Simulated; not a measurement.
A nudged elastic band was laid between two geometries of FH + H8N2Si2 (14 atoms, charge 0, multiplicity 1).

The calculation used RKS PBE0-D4/def2-SVP.

```yaml
movable_images: 5
climbing_image: yes
spring: 5.0 eV/Å²
optimiser: quadratic models (default)
start_path: through a guess of the saddle point
force_threshold: 0.03 eV/Å
iteration_limit: 60
end_points: relaxed
```

Image 0:

```xyz
14
Properties=species:S:1:pos:R:3
Si -0.072 0.344 -0.126
Si 0.081 0.156 2.225
H -1.216 -0.223 2.868
H 1.083 -0.902 2.639
H 0.570 1.415 2.870
H 1.267 0.837 -0.603
N -1.168 1.552 -0.688
H -2.156 1.514 -0.466
H -0.853 2.495 -0.880
N -0.602 -1.204 -0.644
H -0.434 -2.028 -0.073
H -0.716 -1.422 -1.627
F 0.120 -3.051 1.615
H 0.576 -2.405 2.106
```

Image 6:

```xyz
14
Properties=species:S:1:pos:R:3
Si 0.207 -0.354 -0.773
Si -0.064 0.121 3.284
H -1.051 1.232 3.117
H 0.197 -0.046 4.747
H 1.211 0.472 2.598
H 1.198 0.535 -1.440
N -0.910 0.671 0.008
H -1.766 0.324 0.425
H -0.678 1.608 0.311
N -0.682 -1.486 -1.698
H -0.267 -2.373 -1.959
H -1.388 -1.188 -2.359
F 1.107 -1.293 0.213
H -0.635 -1.144 2.744
```

Task: Which bonds break or form, and what moves?

Result: Bonds broken: Si1–Si2, F13–H14. Bonds formed: Si1–F13, Si2–H14. FH + H8N2Si2 becomes FH5N2Si + H4Si.

Task: Give the energies along the band, and the barrier.

Result: The run converged. The highest image is number 2 of 0 to 6, 111.6 kJ/mol above the first end and 255.3 kJ/mol above the last; the last end lies 143.7 kJ/mol below the first. Neighbouring images differ by up to 1.9 eV, so the band resolves the path poorly. A vibrational analysis at the climbing image gives one clearly imaginary mode, 921i cm⁻¹: a first-order saddle point. The orbitals stay closed-shell, which can raise the energy where a bond breaks towards radicals; this wasn't checked here.

```
image  path coordinate (Å)  energy (kJ/mol)  Si1–Si2 (Å)  F13–H14 (Å)  Si1–F13 (Å)
    0                 0.00              0.0         2.36         0.93         3.82
    1                 2.10              6.3         2.36         0.93         3.12
    2                 4.19            111.6         2.63         1.17         2.01
    3                 5.52            -76.1         3.39         1.86         1.66
    4                 6.84           -140.3         4.01         2.36         1.63
    5                 8.17           -143.1         4.16         2.74         1.63
    6                 9.49           -143.7         4.09         3.08         1.63
```

Task: What is the geometry of the highest image?

Result: 
```xyz
14
Properties=species:S:1:pos:R:3:forces:R:3
Si 0.132 -0.312 -0.121 0.02 0.00 0.00
Si -0.058 0.099 2.475 -0.01 -0.01 0.00
H -1.549 0.176 2.531 0.00 0.00 0.01
H 0.400 -0.605 3.724 0.00 0.00 0.00
H 0.530 1.473 2.503 0.00 0.00 0.00
H 1.430 0.193 -0.628 0.00 0.00 0.00
N -0.850 1.120 -0.237 -0.01 -0.01 0.00
H -1.804 1.149 0.105 0.00 0.00 0.00
H -0.418 2.035 -0.191 0.01 0.00 0.00
N -0.888 -1.492 -0.800 -0.02 -0.01 -0.01
H -0.668 -2.478 -0.774 0.01 0.01 0.01
H -1.661 -1.241 -1.401 0.00 0.01 0.00
F 1.166 -1.874 0.609 -0.01 0.01 0.01
H 0.717 -1.165 1.423 0.01 0.00 -0.01
```

Run time: 100 s on 4 threads of AMD EPYC 9R45 96-Core Processor (Zen 5) (shared host), peak memory 0.32 GiB.
